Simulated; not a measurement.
The numbers below are computed, except where a source is named.
Question: Coulomb parameter of the 5f shell of the einsteinium ion Es+ in the model configuration [Rn] 5f11 7s1, as a second difference U = [E(n + 0.5) + E(n - 0.5) - 2 E(n)] / (0.5)^2 with all orbitals relaxed. "Bare": the charge of the atom changes with n. "Screened": the 7s shell takes up the change at fixed total charge, which measures U(5f,5f) + U(7s,7s) - 2 U(5f,7s). Level of theory: Dirac Kohn-Sham, PBEsol, spin-unpolarised, spherical densities, point nucleus; open shells are shared between the two j in proportion to 2j + 1 (a radial shooting solver on a logarithmic mesh with Libxc functionals). Estimate both.

Answer: U(bare) = 12.529 eV, U(screened by 7s) = 3.757 eV.

Cost: 5 timed runs behind this needed 0.22 to 0.24 s of wall time each (median 0.23 s), on one thread (processor not recorded).
